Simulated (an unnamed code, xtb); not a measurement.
# C4H2N2Se: which of two isomers lies lower

Structure a is `N#Cc1c[se]cn1`, a singlet and structure b is `N#Cc1ncc[se]1`, a singlet. Both are isolated molecules in the gas phase, relaxed with B3LYP/def2-SVP.

a (Å):

```xyz
9

C    -1.3780    0.2789   -0.3206
C    -0.6518   -0.9489   -0.4837
C     0.7139   -0.9925   -0.6608
C    -0.5596   -3.1668   -0.6223
N    -1.9434    1.2840   -0.1909
N    -1.3327   -2.1483   -0.4652
Se    1.2806   -2.7518   -0.8339
H     1.3937   -0.1433   -0.6992
H    -0.9080   -4.2026   -0.6368
```

b (Å):

```xyz
9

C    -1.2247   -0.8288    1.5796
C    -0.7262   -1.2076    0.2983
C     0.2332   -1.0090   -1.6998
C    -0.0182   -2.3523   -1.8286
N    -1.6421   -0.5574    2.6291
N    -0.1538   -0.3969   -0.5440
Se   -0.8644   -3.0083   -0.3091
H     0.7238   -0.4103   -2.4705
H     0.2231   -2.9901   -2.6781
```

Runs give these differences E(b) − E(a): GFN2-xTB +0.08 kcal/mol; HF/STO-3G +2.84 kcal/mol (at GFN2-xTB geometries); r2SCAN-D4/def2-SVP +0.21 kcal/mol (at GFN2-xTB geometries).

Estimate E(b) − E(a) at the level CCSD(T)/def2-SVP + ΔMP2/def2-TZVPP.

Calculated at CCSD(T)/def2-SVP + ΔMP2/def2-TZVPP: E(b) − E(a) = +1.34 kcal/mol, so structure a lies lower.

Level by level:

```csv
level,geometry,E(b) − E(a) (kcal/mol),departure from the last row (kcal/mol),"job, with rough time for the two"
GFN2-xTB,GFN2-xTB,+0.08,−1.26,optimisation
HF/STO-3G,GFN2-xTB,+2.84,+1.50,"single point, 1.2 s"
r2SCAN-D4/def2-SVP,GFN2-xTB,+0.21,−1.12,"single point, 5 s"
B3LYP/def2-SVP,B3LYP/def2-SVP,+0.67,−0.67,"optimisation, 60 s"
HF/def2-SVP,B3LYP/def2-SVP,+3.03,+1.69,part of the CCSD(T) run
MP2/def2-SVP,B3LYP/def2-SVP,+0.57,−0.77,part of the CCSD(T) run
CCSD(T)/def2-SVP,B3LYP/def2-SVP,+1.34,0.00,single point
CCSD(T)/def2-SVP + ΔMP2/def2-TZVPP,B3LYP/def2-SVP,+1.34,,"single point, 79 s"
```

As drawn, both hold the same kinds of bond in the same numbers.

GFN2-xTB, r2SCAN-D4/def2-SVP find them nearly level. The largest departure from CCSD(T)/def2-SVP + ΔMP2/def2-TZVPP is that of HF/def2-SVP, 1.69 kcal/mol. The last row adds to CCSD(T) the change of the MP2 difference between the two basis sets, here 0.00 kcal/mol.

With thermal terms from frequencies at re-optimised GFN2-xTB minima (ideal gas, soft modes damped towards free rotors, one conformer each, 298.15 K, 1 atm): on the last row, ΔE + ΔZPE = +1.40, ΔH = +1.42, ΔG = +1.35 kcal/mol.

The correlated steps freeze 15 core orbitals; the filled d shell of Se is correlated, in a basis made for valence electrons. Programs: unnamed code, xtb 6.7.1; the last row on 2 threads of Intel(R) Xeon(R) Processor on a shared host.
